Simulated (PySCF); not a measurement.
Isomers of C9H11F, mass 138.084 u with the commonest isotopes. Method: PBE0/pcSseg-1 in PySCF (dipole) on a GFN2-xTB geometry, gas phase. One conformer each, none proved a minimum here; rigid rotors.

Problem. Order these by rotational constant C, smallest first.
A. `[CH2:1]=[CH:2][CH2:3][C:4]1=[CH:5][CH:6]=[CH:7][C@@:8]1([CH3:9])[F:10]` with C1–C2–C3–C4 117°, C2–C3–C4–C5 -12°
B. `[CH2:1]=[C:2]([F:3])[C:4](=[CH2:5])[C:6]#[C:7][CH:8]([CH3:9])[CH3:10]` with C1–C2–C4–C5 180°
C. `[CH2:1]=[CH:2][C:3]1=[CH:4][C:5]([CH2:6][F:7])=[CH:8][CH2:9][CH2:10]1` with C1–C2–C3–C4 174°, C4–C5–C6–F7 178°, C3–C4–C5–C6 166°, C5–C8–C9–C10 32°, C8–C9–C10–C3 -45°, C2–C3–C10–C9 -153°
D. `[CH2:1]=[CH:2][C:3]1=[CH:4][C:5]([CH3:6])=[CH:7][C@@H:8]([F:9])[CH2:10]1` with C1–C2–C3–C4 175°, C3–C4–C5–C6 169°, C5–C7–C8–F9 -94°, C7–C8–C10–C3 -36°, C2–C3–C10–C8 -159°
E. `[CH3:1][C@@:2]1([F:3])[CH:4]=[CH:5][CH:6]=[C:7]1[CH:8]1[CH2:9][CH2:10]1` with C6–C7–C8–C9 -25°
F. `[CH:1]#[C:2]/[C:3]([F:4])=[CH:5]/[C@H:6]([CH3:7])[C:8](=[CH2:9])[CH3:10]` with C3–C5–C6–C7 -121°, C5–C6–C8–C9 103°

Solution. B (507.3 MHz), C (599.7 MHz), F (676.7 MHz), D (736.4 MHz), A (774.2 MHz), E (900.1 MHz).

Problem. Order these by dipole moment, smallest first.
A. `[CH3:1][C@@:2]1([F:3])[CH:4]=[CH:5][CH:6]=[C:7]1[CH:8]1[CH2:9][CH2:10]1` with C6–C7–C8–C9 -25°
B. `[CH2:1]=[C:2]([F:3])[C:4](=[CH2:5])[C:6]#[C:7][CH:8]([CH3:9])[CH3:10]` with C1–C2–C4–C5 180°
C. `[CH:1]#[C:2]/[C:3]([F:4])=[CH:5]/[C@H:6]([CH3:7])[C:8](=[CH2:9])[CH3:10]` with C3–C5–C6–C7 -121°, C5–C6–C8–C9 103°
D. `[CH2:1]=[CH:2][CH2:3][C:4]1=[CH:5][CH:6]=[CH:7][C@@:8]1([CH3:9])[F:10]` with C1–C2–C3–C4 117°, C2–C3–C4–C5 -12°
E. `[CH2:1]=[CH:2][C:3]1=[CH:4][C:5]([CH3:6])=[CH:7][C@@H:8]([F:9])[CH2:10]1` with C1–C2–C3–C4 175°, C3–C4–C5–C6 169°, C5–C7–C8–F9 -94°, C7–C8–C10–C3 -36°, C2–C3–C10–C8 -159°
F. `[CH2:1]=[CH:2][C:3]1=[CH:4][C:5]([CH2:6][F:7])=[CH:8][CH2:9][CH2:10]1` with C1–C2–C3–C4 174°, C4–C5–C6–F7 178°, C3–C4–C5–C6 166°, C5–C8–C9–C10 32°, C8–C9–C10–C3 -45°, C2–C3–C10–C9 -153°

Solution. C (1.20 D), F (1.51 D), D (1.67 D), A (1.91 D), E (2.08 D), B (2.33 D).

Problem. Order these by rotational constant A, largest first.
A. `[CH2:1]=[CH:2][C:3]1=[CH:4][C:5]([CH2:6][F:7])=[CH:8][CH2:9][CH2:10]1` with C1–C2–C3–C4 174°, C4–C5–C6–F7 178°, C3–C4–C5–C6 166°, C5–C8–C9–C10 32°, C8–C9–C10–C3 -45°, C2–C3–C10–C9 -153°
B. `[CH:1]#[C:2]/[C:3]([F:4])=[CH:5]/[C@H:6]([CH3:7])[C:8](=[CH2:9])[CH3:10]` with C3–C5–C6–C7 -121°, C5–C6–C8–C9 103°
C. `[CH2:1]=[CH:2][C:3]1=[CH:4][C:5]([CH3:6])=[CH:7][C@@H:8]([F:9])[CH2:10]1` with C1–C2–C3–C4 175°, C3–C4–C5–C6 169°, C5–C7–C8–F9 -94°, C7–C8–C10–C3 -36°, C2–C3–C10–C8 -159°
D. `[CH2:1]=[CH:2][CH2:3][C:4]1=[CH:5][CH:6]=[CH:7][C@@:8]1([CH3:9])[F:10]` with C1–C2–C3–C4 117°, C2–C3–C4–C5 -12°
E. `[CH2:1]=[C:2]([F:3])[C:4](=[CH2:5])[C:6]#[C:7][CH:8]([CH3:9])[CH3:10]` with C1–C2–C4–C5 180°
F. `[CH:1]#[C:2]/[C:3]([F:4])=[CH:5]/[C@H:6]([CH3:7])[CH2:8][CH:9]=[CH2:10]` with C3–C5–C6–C7 -124°, C5–C6–C8–C9 -60°, C6–C8–C9–C10 119°

Solution. A (3080 MHz), E (2733 MHz), D (2301 MHz), B (2218 MHz), C (1866 MHz), F (1638 MHz).

| SMILES | point group | Ia (u·Å²) | Ib (u·Å²) | Ic (u·Å²) | κ | μa (D) | μb (D) | μc (D) |
| --- | --- | --- | --- | --- | --- | --- | --- | --- |
| C#C/C(F)=C/[C@H](C)C(=C)C | C1 | 227.80 | 702.96 | 746.87 | -0.95 | 0.31 | 0.26 | 1.13 |
| C[C@@]1(F)C=CC=C1C1CC1 | C1 | 231.59 | 468.38 | 561.44 | -0.72 | 0.92 | 0.64 | 1.54 |
| C=CC1=CC(CF)=CCC1 | C1 | 164.10 | 697.70 | 842.77 | -0.90 | 1.46 | 0.36 | 0.05 |
| C=C(F)C(=C)C#CC(C)C | C1 | 184.89 | 850.91 | 996.21 | -0.92 | 2.33 | 0.04 | 0.08 |
| C=CC1=CC(C)=C[C@@H](F)C1 | C1 | 270.83 | 477.83 | 686.29 | -0.43 | 0.00 | 1.42 | 1.52 |
| C#C/C(F)=C/[C@H](C)CC=C | C1 | 308.50 | 583.76 | 735.90 | -0.62 | 0.58 | 0.29 | 1.38 |
| C=CCC1=CC=C[C@@]1(C)F | C1 | 219.67 | 551.61 | 652.77 | -0.81 | 0.41 | 0.70 | 1.46 |

Run times: 7 timed runs behind this (PBE0/pcSseg-1 NMR shielding; inputs of 21 atoms) needed 45 s to 1.7 min of wall time each (median 55 s), on one thread of various Arm Neoverse processors. The hosts were shared, so the times are rough.
